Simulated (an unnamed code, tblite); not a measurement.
Cost and result up the ladder for In14As14H34, a nanocrystal cut from wurtzite InAs (hydrogen-capped) (62 atoms). The state is a singlet with charge 0. Geometry: PBE-D4/def2-SVP.

```xyz
62

As   -0.724    0.815   -5.422
In   -1.816    3.171   -4.464
In    2.717    3.377   -3.543
As    0.151    3.228   -2.630
In   -0.915   -1.503   -4.077
As   -3.525   -1.213   -3.340
In    2.839   -0.946   -2.665
As    3.743    1.428   -1.920
As    0.321   -1.020   -1.800
In   -0.279    1.367   -0.804
In   -4.253   -0.873   -0.759
As   -2.894    1.331   -0.137
In    3.637    1.993    0.677
As    1.089    1.837    1.395
In    0.716    4.393    2.153
In   -3.446    1.946    2.409
As   -1.964    4.145    2.819
As    3.938   -2.772   -0.973
In   -0.161   -3.007   -0.075
As   -2.776   -2.648    0.571
In    3.682   -2.711    1.729
As    4.672   -0.200    1.931
As    1.102   -2.455    2.192
In    0.681   -0.037    3.239
In   -3.373   -2.264    3.153
As   -2.019    0.001    3.558
In    0.842   -4.454    3.985
As   -1.876   -4.119    4.389
H    -1.068    0.506   -6.879
H     0.774    1.030   -5.635
H    -1.604    4.373   -5.699
H    -3.312    2.622   -3.752
H     2.665    2.653   -5.131
H     3.391    4.903   -3.062
H    -0.083    4.480   -1.782
H    -0.666   -2.981   -4.955
H    -4.101   -0.019   -4.099
H    -4.411   -2.281   -3.982
H     3.099   -1.420   -4.323
H     5.240    1.363   -2.242
H    -5.975   -0.898   -0.523
H    -3.546    2.422   -0.987
H     4.540    3.402    1.168
H     0.674    5.385    0.723
H     1.506    4.685    3.673
H    -5.130    2.054    2.835
H    -2.800    5.292    2.251
H    -2.207    4.493    4.287
H     5.411   -3.000   -1.319
H     3.447   -4.143   -1.432
H     0.105   -4.596   -0.750
H    -3.466   -3.977    0.250
H     4.667   -3.913    2.514
H     6.191   -0.259    1.755
H     4.693    0.123    3.424
H     1.504    0.222    4.758
H    -5.067   -2.255    3.556
H    -2.243    0.261    5.051
H     0.957   -5.980    3.157
H     1.557   -3.968    5.494
H    -2.640   -5.429    4.196
H    -2.210   -3.965    5.873
```

The unnamed code on 10 threads of AMD EPYC 7R13 on a shared host and a whole NVIDIA H100 80GB HBM3; xTB runs through tblite on one thread. Times are rough, summed over both states, and most runs start from the orbitals of an earlier one. PBE0-D4/def2-SVP serves as the yardstick here, not as an exact answer. The other state is a triplet.

In the def2 sets In takes a core potential; there is no spin–orbit coupling. The xTB rows come from tblite. Single mean-field runs in def2-SVP are fitted with def2-universal-jkfit. HOMO above LUMO, or a gap near zero within one spin, warns that the state may not be the lowest or that an electron is smeared out.

xTB has no spin-polarisation term.

```json
{"level": "PBE0-D4/def2-SVP", "functions": "982", "vertical triplet (eV)": "3.65", "difference from PBE0-D4/def2-SVP (eV)": "0.00", "remarks": "–"}
{"level": "GFN1-xTB", "functions": "320", "vertical triplet (eV)": "2.44", "difference from PBE0-D4/def2-SVP (eV)": "-1.21", "remarks": "–"}
{"level": "PBE-D4/def2-SVP", "functions": "982", "vertical triplet (eV)": "2.94", "difference from PBE0-D4/def2-SVP (eV)": "-0.71", "remarks": "gap within one spin near zero (triplet)"}
{"level": "GFN2-xTB", "functions": "286", "vertical triplet (eV)": "2.66", "difference from PBE0-D4/def2-SVP (eV)": "-0.99", "remarks": "–"}
```

**Question.** Estimate how long each takes.

**Answer.** PBE-D4/def2-SVP 28 s; PBE0-D4/def2-SVP 82 s. On shared hardware such times vary by a factor of up to 3.

Wall time of the runs with 62 atoms in the input: PBE-D4/def2-SVP single point in the unnamed code (2 runs), 7 to 21 s each on one NVIDIA H100 GPU, with 10 threads; PBE0-D4/def2-SVP single point in the unnamed code (2 runs), 14 to 68 s each on one NVIDIA H100 GPU, with 10 threads. They ran on 10 threads of AMD EPYC 7R13, plus one NVIDIA H100 GPU. The times give a sense of scale, and aren't a controlled comparison. The machines were shared with other jobs. The unnamed code was a development build.
